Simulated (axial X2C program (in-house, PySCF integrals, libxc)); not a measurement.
## AtCl⁺: from the spin-free to the two-component result

All values were computed with an axial X2C code built on PySCF integrals. Spin-free means the one-electron spin-free X2C Hamiltonian; two-component (2c) means X2C with spin–orbit coupling and atomic mean-field two-electron Coulomb and Gaunt terms, so the difference of the two also holds small scalar two-electron terms. Basis: At dyall-cv3z [12s14p10d5f1g], Cl dyall-av3z [9s8p3d2f] (cores contracted in-house); Gaussian nuclei, density fitting, unrestricted open shells. Masses: At 209.987 u, Cl 34.969 u.

Spin-free state: M_S = 1/2, Λ = 1 (beyond evenly filled blocks: π+α, π+β, π-α); fragments At+ + Cl.

| level | Re (Å) | ωe (cm⁻¹) | De (eV) | μ (D) |
| --- | --- | --- | --- | --- |
| PBE0 | 2.326 | 418.3 | 2.504 | -0.09 |
| TPSS | 2.355 | 392.2 | 2.742 | 0.13 |

Dipoles are positive if Cl is the positive end and refer to the centre of mass.

**Question.** Within this multiplet, which Ω should lie lowest by the rule for regular and inverted multiplets?

**Answer.** The open π shell holds three electrons, one hole, so the multiplet is inverted: Ω = Λ + 1/2 = 3/2. The PBE0 2c search agrees.

Two-component determinant lowest at the distance of the search:

Ω = 3/2 (⟨Sz⟩ = 0.53, ⟨Lz⟩ = 0.97 at PBE0); fragments At+ + Cl.

```json
{"level": "PBE0", "Re (Å)": "2.374", "ωe (cm⁻¹)": "380.5", "μ (D)": "-1.09"}
{"level": "TPSS", "Re (Å)": "2.406", "ωe (cm⁻¹)": "354.7", "μ (D)": "-0.85"}
```

**Question.** From the two tables, how do the constants change at the PBE0 level (2c against spin-free)?

**Answer.** At the PBE0 level Re rises by 0.048 Å and ωe drops by 37.8 cm⁻¹.

Occupations by symmetry block were frozen at the best pattern of an incomplete PBE0 search. Dissociation energies refer to the lowest single-determinant-based atoms at the same level and basis. De is not given where an atomic determinant may have missed its ground term or J level, or where the truncated virtual space spoils (T). Density functionals use the spin component along the axis (collinear). Without a current term, density functionals place determinants with orbital angular momentum somewhat too high.

Run times: 4 timed runs behind this (inputs of 2 atoms) took 11 to 21 s of wall time each, on one thread of Arm Neoverse V1. The hosts were shared with other jobs, which can slow a run.
